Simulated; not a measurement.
Mg III, 10 electrons, occupied as [He] 2s1.5 2p6 3d0.5 (fractional occupations, a model configuration). Calculated with a radial shooting solver on a logarithmic mesh with Libxc functionals: non-relativistic Kohn-Sham, LDA (Slater exchange, Perdew-Zunger correlation), spin-polarised, spherical densities, point nucleus; open shells are filled with parallel spins first.

Unscreened Slater integrals over Kohn-Sham orbitals (cm^-1). They are taken over the spin-up orbitals. Empty in this configuration: 3s.

integral     value
F0(3d,3d)    54731
F2(3d,3d)    27977
F4(3d,3d)    18051
F0(3d,2p)    72167
F2(3d,2p)   7496.7
G1(3d,2p)   3482.3
G3(3d,2p)   1938.0
F0(3d,2s)    72190
G2(3d,2s)   2383.7
F0(3d,1s)    72440
G2(3d,1s)   8.3101
F0(3d,3s)    64118
G2(3d,3s)    26780
F0(2p,2p)   304950
F2(2p,2p)   138730
F0(2p,2s)   295430
G1(2p,2s)   177150
F0(2p,1s)   433500
G1(2p,1s)    55427
F0(2p,3s)   109160
G1(2p,3s)   8271.9
F0(2s,2s)   289660
F0(2s,1s)   410690
G0(2s,1s)    31986
F0(2s,3s)   108680
G0(2s,3s)   6500.9
F0(1s,1s)  1572700
F0(1s,3s)   119300
G0(1s,3s)   3035.4
F0(3s,3s)    82317

Derived for the open shells (J is the average intra-shell exchange parameter used in DFT+U). 3d: Racah B = F2/49 - 5 F4/441 = 366.3 cm^-1, C = 35 F4/441 = 1433 cm^-1, C/B = 3.91, F4/F2 = 0.645, J = (F2 + F4)/14 = 3288 cm^-1.

The run behind this took 0.09 s (wall time) on one thread (processor not recorded).
